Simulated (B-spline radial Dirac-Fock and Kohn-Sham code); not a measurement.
Dipole and non-dipole photoemission parameters of Np²⁺ 4f7/2

System: the Np²⁺ ion, configuration [Rn] 5f5; threshold 422.4 eV (orbital energy of the model). Calculated with a radial B-spline solver, using Dirac-Hartree-Slater photoionisation with a Latter tail; cross sections with all multipoles, angular parameters from the dipole term and its interference with E2.

| hν (eV) | σ (kb) | β | γ | δ |
| --- | --- | --- | --- | --- |
| 923 | 1260 | 0.619 | -0.048 | 0.018 |
| 997 | 1070 | 0.681 | -0.046 | 0.023 |
| 1000 | 1060 | 0.684 | -0.046 | 0.023 |
| 1150 | 771 | 0.785 | -0.032 | 0.033 |
| 1290 | 579 | 0.855 | -0.011 | 0.041 |
| 2040 | 160 | 1.029 | 0.169 | 0.080 |
| 2210 | 125 | 1.043 | 0.217 | 0.088 |
| 3130 | 41.0 | 1.060 | 0.473 | 0.126 |
| 3760 | 22.0 | 1.045 | 0.634 | 0.151 |
| 3830 | ? | ? | ? | ? |
| 4000 | 17.7 | 1.037 | 0.691 | 0.160 |
| 8047.8 | 1.31 | 0.871 | 1.380 | 0.312 |
| 9251.7 | 0.756 | 0.828 | 1.514 | 0.355 |
| 12000 | 0.262 | 0.747 | 1.750 | 0.451 |
| 12300 | 0.237 | 0.739 | 1.772 | 0.461 |
| 13700 | 0.151 | 0.705 | 1.863 | 0.507 |

**Question.** Give the values at 3830 eV.

**Answer.** σ = 20.6 kb, β = 1.042, γ = 0.651, δ = 0.153.
